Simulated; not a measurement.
# 1,2-elimination

Start structure (C₂H₈GaN, closed shell), relaxed at PBE0-D4/def2-TZVP:

| atom | x (Å) | y (Å) | z (Å) |
| --- | --- | --- | --- |
| Ga1 | -1.0068 | -0.3916 | 0.7335 |
| C2 | 0.5759 | 0.7679 | 0.5138 |
| C3 | 1.6993 | 0.1040 | -0.2836 |
| N4 | -2.1181 | -0.5591 | -0.6990 |
| H5 | -1.9907 | -0.0822 | -1.5755 |
| H6 | -1.4138 | -1.2297 | 1.9941 |
| H7 | 0.2541 | 1.6859 | 0.0115 |
| H8 | 0.9404 | 1.0666 | 1.5004 |
| H9 | 2.0690 | -0.7999 | 0.2089 |
| H10 | 2.5560 | 0.7735 | -0.4083 |
| H11 | 1.3689 | -0.1888 | -1.2838 |
| H12 | -2.9343 | -1.1465 | -0.7123 |

The step: C₂H₈GaN ([CH3][CH2][GaH][NH2]) → GaNH₂ ([NH][GaH]) + C₂H₆ (CC); bonds formed: C2–H5; bonds broken: Ga1–C2, N4–H5. Basis: def2-TZVPP and def2-QZVPP; cores frozen in the correlated methods. Filled d shells of the heavier atoms are correlated. The def2 sets are not built for correlating such inner shells, so the correlated values are less sure here. Extrapolation: Hartree–Fock as exp(−7.88 √X), correlation as X^−2.97. Energies below are by CCSD(T) at an estimated basis limit (MP2 extrapolated from triple and quadruple zeta, plus CCSD(T) − MP2 in triple zeta).

(1) What are the electronic barrier and the energy of the step, from the start structure to the end structure? (To be estimated.)

The T1 diagnostic stays at or below 0.021. The start structure is not quite a true minimum (one mode of 35i cm⁻¹).

Results:

(1) The calculation gives: Barrier 3.310 eV; step energy 2.069 eV (uphill); reverse barrier, their difference, 1.242 eV. Barrier and step energy count from the start structure, the reverse barrier from the end structure.

The saddle point: One imaginary mode of 1612i cm⁻¹.
```tsv
pair	start (Å)	saddle (Å)	end (Å)
C2–H5	3.42	1.36	1.09
Ga1–C2	1.97	2.26	3.31
N4–H5	1.01	1.39	2.68
```

Zero-point energy (harmonic, PBE0-D4): ZPE is 2.639 eV at the start and 2.474 eV at the saddle, so the barrier goes from 3.310 to 3.145 eV.

Labels in which every atom is bracketed show which atoms are joined, not bond orders.

For scale, one of the runs: CCSD(T)/def2-TZVPP, 253 basis functions, launched by `dft run in.yaml --threads 8 --pin off --events-out ev --progress --plain --max-ram 19148MiB`. Time: 87 s of wall clock on 8 CPU threads of an Intel Xeon Platinum 8259CL; the host was shared. Peak host memory: 5.7 GiB.
